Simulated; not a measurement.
`[CH3][Hf]([F])([F])[Br]` + H–F → `[F][Hf]([F])([F])[Br]` + CH₄ at 400 K and 1 bar (ligand exchange at the Hf–C bond).

Isolated molecules relaxed with PBE0-D4/def2-TZVP; ΔE leaves out vibrations. CCSD(T)/CBS adds triple-zeta CCSD(T) − MP2 to the extrapolated MP2 energy (def2 sets, frozen cores). This one scheme is used for every species. def2 core potentials past Kr. For Br, Hf outer-core shells are correlated without core-valence functions, which leaves a few kJ/mol of doubt a bond. Scalar relativity is left out up to krypton.

```csv
species,CCSD(T)/CBS energy (Eh),H − E (kJ/mol),S (J/(mol·K))
`[CH3][Hf]([F])([F])[Br]`,-2860.91024,139.2,433.8
H–F,-100.39570,36.5,182.2
`[F][Hf]([F])([F])[Br]`,-2920.92444,48.2,391.2
CH₄,-40.46206,131.3,197.2
```

H − E and S are ideal-gas, rigid-rotor, harmonic terms from PBE0-D4/def2-TZVP. 1 Eh = 2625.50 kJ/mol, R = 8.31446 J/(mol·K).

Q: By hand: ΔE, ΔH, ΔS and ΔG.

A: ΔE = (-2920.92444) + (-40.46206) − (-2860.91024) − (-100.39570) = -0.08056 Eh = -211.5 kJ/mol. Δ(H − E) = 48.2 + 131.3 − 139.2 − 36.5 = 3.8, so ΔH = -207.7 kJ/mol. ΔS = 391.2 + 197.2 − 433.8 − 182.2 = -27.6 J/(mol·K). ΔG = -207.7 − 400 × (-27.6)/1000 = -196.7 kJ/mol.

Q: By hand: the equilibrium constant, and the temperature at which ΔG would vanish if ΔH and ΔS stayed fixed.

A: log₁₀ K = −ΔG/(RT ln 10) = 25.7. ΔG = 0 at ΔH/ΔS = 7525 K, far beyond where these terms or the molecules hold.

ΔH outweighs TΔS. A doubt of 5 kJ/mol in ΔE shifts log₁₀ K by 0.7 here. These are equilibria of isolated gas molecules and say nothing of rates. Largest T1 diagnostic: 0.014 (customary marks: 0.02 for closed shells, 0.045 for open ones).

Wall-clock times of runs on species here (2 to 8 atoms): PBE0-D4/def2-TZVP relaxation (4 runs), 0.76 to 43 s each; PBE0-D4/def2-TZVP vibrational analysis (4 runs), 1.2 s to 2 min each. They ran on 2 to 4 threads of AMD EPYC 7B13 or Arm Neoverse V1 (where recorded). Some hosts were shared with other jobs. The program was a development build.
